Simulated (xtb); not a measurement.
xtb input (GFN2-xTB):

```bash
xtb mol.xyz --gfn 2 --sp --chrg 1 --uhf 1
```
mol.xyz:
```
3

Ge    -0.00117794    -0.00066181     0.04572453
H     -0.00593603    -1.32670919    -0.75158690
H      0.04363002     1.34788725    -0.71159804
```

Output:

```
-----------------------------------------------------------
     |                   =====================                   |
     |                           x T B                           |
     |                   =====================                   |
     |                         S. Grimme                         |
     |          Mulliken Center for Theoretical Chemistry        |
     |                    University of Bonn                     |
      -----------------------------------------------------------

   xtb is free software: you can redistribute it and/or modify it under
   the terms of the GNU Lesser General Public License as published by
   the Free Software Foundation, either version 3 of the License, or
   (at your option) any later version.

   xtb is distributed in the hope that it will be useful,
   but WITHOUT ANY WARRANTY; without even the implied warranty of
   MERCHANTABILITY or FITNESS FOR A PARTICULAR PURPOSE.  See the
   GNU Lesser General Public License for more details.

   Cite this work as:
   * C. Bannwarth, E. Caldeweyher, S. Ehlert, A. Hansen, P. Pracht,
     J. Seibert, S. Spicher, S. Grimme, WIREs Comput. Mol. Sci., 2020, 11,
     e01493. DOI: 10.1002/wcms.1493

   for GFN2-xTB:
   * C. Bannwarth, S. Ehlert and S. Grimme., J. Chem. Theory Comput., 2019,
     15, 1652-1671. DOI: 10.1021/acs.jctc.8b01176
   for GFN1-xTB:
   * S. Grimme, C. Bannwarth, P. Shushkov, J. Chem. Theory Comput., 2017,
     13, 1989-2009. DOI: 10.1021/acs.jctc.7b00118
   for GFN0-xTB:
   * P. Pracht, E. Caldeweyher, S. Ehlert, S. Grimme, ChemRxiv, 2019, preprint.
     DOI: 10.26434/chemrxiv.8326202.v1
   for GFN-FF:
   * S. Spicher and S. Grimme, Angew. Chem. Int. Ed., 2020, 59, 15665-15673.
     DOI: 10.1002/anie.202004239

   for ALPB and GBSA implicit solvation:
   * S. Ehlert, M. Stahn, S. Spicher, S. Grimme, J. Chem. Theory Comput.,
     2021, 17, 4250-4261. DOI: 10.1021/acs.jctc.1c00471

   for ddCOSMO and CPCM-X implicit solvation:
   * M. Stahn, S. Ehlert, S. Grimme, J. Phys. Chem. A,
     2023, XX, XXXX-XXXX. DOI: 10.1021/acs.jpca.3c04382

   for DFT-D4:
   * E. Caldeweyher, C. Bannwarth and S. Grimme, J. Chem. Phys., 2017,
     147, 034112. DOI: 10.1063/1.4993215
   * E. Caldeweyher, S. Ehlert, A. Hansen, H. Neugebauer, S. Spicher,
     C. Bannwarth and S. Grimme, J. Chem. Phys., 2019, 150, 154122.
     DOI: 10.1063/1.5090222
   * E. Caldeweyher, J.-M. Mewes, S. Ehlert and S. Grimme, Phys. Chem. Chem. Phys.
     2020, 22, 8499-8512. DOI: 10.1039/D0CP00502A

   for sTDA-xTB:
   * S. Grimme and C. Bannwarth, J. Chem. Phys., 2016, 145, 054103.
     DOI: 10.1063/1.4959605

   in the mass-spec context:
   * V. Asgeirsson, C. Bauer and S. Grimme, Chem. Sci., 2017, 8, 4879.
     DOI: 10.1039/c7sc00601b
   * J. Koopman and S. Grimme, ACS Omega 2019, 4, 12, 15120-15133.
     DOI: 10.1021/acsomega.9b02011

   for metadynamics refer to:
   * S. Grimme, J. Chem. Theory Comput., 2019, 155, 2847-2862
     DOI: 10.1021/acs.jctc.9b00143

   for SPH calculations refer to:
   * S. Spicher and S. Grimme, J. Chem. Theory Comput., 2021, 17, 1701-1714
     DOI: 10.1021/acs.jctc.0c01306

   for ONIOM refer to:
   * C. Plett, A. Katbashev, S. Ehlert, S. Grimme, M. Bursch,
     Phys. Chem. Chem. Phys., 2023, 25, 17860-17868. DOI: 10.1039/D3CP02178E

   for DIPRO refer to:
   * J. Kohn, N. Gildemeister, S. Grimme, D. Fazzi, A. Hansen,
     J. Chem. Phys., 2023, just accepted.

   for PTB refer to:
   * S. Grimme, M. Mueller, A. Hansen, J. Chem. Phys., 2023, 158, 124111.
     DOI: 10.1063/5.0137838

   with help from (in alphabetical order)
   P. Atkinson, C. Bannwarth, F. Bohle, G. Brandenburg, E. Caldeweyher
   M. Checinski, S. Dohm, S. Ehlert, S. Ehrlich, I. Gerasimov, C. Hölzer
   A. Katbashev, J. Kohn, J. Koopman, C. Lavigne, S. Lehtola, F. März, M. Müller,
   F. Musil, H. Neugebauer, J. Pisarek, C. Plett, P. Pracht, F. Pultar,
   J. Seibert, P. Shushkov, S. Spicher, M. Stahn, M. Steiner, T. Strunk,
   J. Stückrath, T. Rose, and J. Unsleber

   ID    Z sym.   atoms
    1   32 Ge     1
    2    1 H      2, 3

           -------------------------------------------------
          |                Calculation Setup                |
           -------------------------------------------------

           -------------------------------------------------
          |                 G F N 2 - x T B                 |
           -------------------------------------------------

        Reference                      10.1021/acs.jctc.8b01176
      * Hamiltonian:
        H0-scaling (s, p, d)           1.850000    2.230000    2.230000
        zeta-weighting                 0.500000
      * Dispersion:
        s8                             2.700000
        a1                             0.520000
        a2                             5.000000
        s9                             5.000000
      * Repulsion:
        kExp                           1.500000    1.000000
        rExp                           1.000000
      * Coulomb:
        alpha                          2.000000
        third order                    shell-resolved
        anisotropic                    true
        a3                             3.000000
        a5                             4.000000
        cn-shift                       1.200000
        cn-exp                         4.000000
        max-rad                        5.000000

          ...................................................
          :                      SETUP                      :
          :.................................................:
          :  # basis functions                  12          :
          :  # atomic orbitals                  11          :
          :  # shells                            5          :
          :  # electrons                         5          :
          :  max. iterations                   250          :
          :  Hamiltonian                  GFN2-xTB          :
          :  restarted?                      false          :
          :  GBSA solvation                  false          :
          :  PC potential                    false          :
          :  electronic temp.          300.0000000     K    :
          :  accuracy                    1.0000000          :
          :  -> integral cutoff          0.2500000E+02      :
          :  -> integral neglect         0.1000000E-07      :
          :  -> SCF convergence          0.1000000E-05 Eh   :
          :  -> wf. convergence          0.1000000E-03 e    :
          :  Broyden damping             0.4000000          :
          :  net charge                          1          :
          :  unpaired electrons                  1          :
          ...................................................

 iter      E             dE          RMSdq      gap      omega  full diag
   1     -2.3227563 -0.232276E+01  0.276E+01    0.97       0.0  T
   2     -2.3922387 -0.694824E-01  0.135E+01    1.75       1.0  T
   3     -2.3928275 -0.588787E-03  0.317E+00    1.92       1.0  T
   4     -2.3930661 -0.238532E-03  0.243E-01    1.89       1.0  T
   5     -2.3930693 -0.323539E-05  0.145E-01    1.90       1.0  T
   6     -2.3930702 -0.879211E-06  0.136E-02    1.89       4.2  T
   7     -2.3930702 -0.223074E-07  0.316E-03    1.89      18.3  T
   8     -2.3930702 -0.143301E-08  0.113E-04    1.89     512.7  T
   9     -2.3930702 -0.190736E-11  0.561E-05    1.89    1029.2  T

   *** convergence criteria satisfied after 9 iterations ***

         #    Occupation            Energy/Eh            Energy/eV
      -------------------------------------------------------------
         1        2.0000           -1.0031512             -27.2971
         2        2.0000           -0.7413749             -20.1738
         3        1.0000           -0.6724196             -18.2975 (HOMO)
         4                         -0.6028387             -16.4041 (LUMO)
         5                         -0.4967470             -13.5172
         6                         -0.4757256             -12.9452
         7                         -0.3950700             -10.7504
         8                         -0.3893333             -10.5943
       ...                                ...                  ...
        11                          0.5547426              15.0953
      -------------------------------------------------------------
                  HL-Gap            0.0695809 Eh            1.8934 eV
             Fermi-level           -0.6722632 Eh          -18.2932 eV

 SCC (total)                   0 d,  0 h,  0 min,  0.003 sec
 SCC setup                      ...        0 min,  0.000 sec (  5.197%)
 Dispersion                     ...        0 min,  0.000 sec (  2.325%)
 classical contributions        ...        0 min,  0.000 sec (  0.889%)
 integral evaluation            ...        0 min,  0.000 sec ( 11.695%)
 iterations                     ...        0 min,  0.002 sec ( 55.970%)
 molecular gradient             ...        0 min,  0.000 sec (  9.255%)
 printout                       ...        0 min,  0.000 sec ( 14.046%)

         :::::::::::::::::::::::::::::::::::::::::::::::::::::
         ::                     SUMMARY                     ::
         :::::::::::::::::::::::::::::::::::::::::::::::::::::
         :: total energy              -2.384537184813 Eh    ::
         :: gradient norm              0.029610552316 Eh/a0 ::
         :: HOMO-LUMO gap              1.893391933181 eV    ::
         ::.................................................::
         :: SCC energy                -2.393070201528 Eh    ::
         :: -> isotropic ES            0.121068981060 Eh    ::
         :: -> anisotropic ES         -0.005561613575 Eh    ::
         :: -> anisotropic XC         -0.000113450215 Eh    ::
         :: -> dispersion             -0.000274909775 Eh    ::
         :: repulsion energy           0.008533016714 Eh    ::
         :: add. restraining           0.000000000000 Eh    ::
         :: total charge               1.000000000000 e     ::
         :::::::::::::::::::::::::::::::::::::::::::::::::::::

           -------------------------------------------------
          |                Property Printout                |
           -------------------------------------------------

    * Orbital Energies and Occupations

         #    Occupation            Energy/Eh            Energy/eV
      -------------------------------------------------------------
         1        2.0000           -1.0031512             -27.2971
         2        2.0000           -0.7413749             -20.1738
         3        1.0000           -0.6724196             -18.2975 (HOMO)
         4                         -0.6028387             -16.4041 (LUMO)
         5                         -0.4967470             -13.5172
         6                         -0.4757256             -12.9452
         7                         -0.3950700             -10.7504
         8                         -0.3893333             -10.5943
         9                         -0.3857026             -10.4955
        10                          0.1760679               4.7911
        11                          0.5547426              15.0953
      -------------------------------------------------------------
                  HL-Gap            0.0695809 Eh            1.8934 eV
             Fermi-level           -0.6722632 Eh          -18.2932 eV

     #   Z          covCN         q      C6AA      α(0)
     1  32 Ge       1.849     0.512   241.935    32.497
     2   1 H        0.924     0.244     0.901     1.485
     3   1 H        0.924     0.244     0.901     1.485

 Mol. C6AA /au·bohr⁶  :        302.702909
 Mol. C8AA /au·bohr⁸  :      24233.787717
 Mol. α(0) /au        :         35.466184

Wiberg/Mayer (AO) data.
largest (>0.10) Wiberg bond orders for each atom

 ---------------------------------------------------------------------------
Note: The following floating-point exceptions are signalling: IEEE_DENORMAL
normal termination of xtb
     #   Z sym  total        # sym  WBO       # sym  WBO       # sym  WBO
 ---------------------------------------------------------------------------
     1  32 Ge   1.534 --     3 H    0.767     2 H    0.767
     2   1 H    0.911 --     1 Ge   0.767     3 H    0.143
     3   1 H    0.911 --     1 Ge   0.767     2 H    0.143
 ---------------------------------------------------------------------------

Topologies differ in total number of bonds
Writing topology from bond orders to xtbtopo.mol

molecular dipole:
                 x           y           z       tot (Debye)
 q only:        0.016       0.009      -0.630
   full:        0.010       0.006      -0.391       0.994
molecular quadrupole (traceless):
                xx          xy          yy          xz          yz          zz
 q only:       -2.024       0.087       2.646      -0.035       0.050      -0.622
  q+dip:       -2.373       0.101       3.028      -0.043       0.056      -0.655
   full:        0.393       0.002       0.540       0.034       0.021      -0.933

           -------------------------------------------------
          | TOTAL ENERGY               -2.384537184813 Eh   |
          | GRADIENT NORM               0.029610552316 Eh/α |
          | HOMO-LUMO GAP               1.893391933181 eV   |
           -------------------------------------------------

------------------------------------------------------------------------
------------------------------------------------------------------------
 total:
 SCF:
```
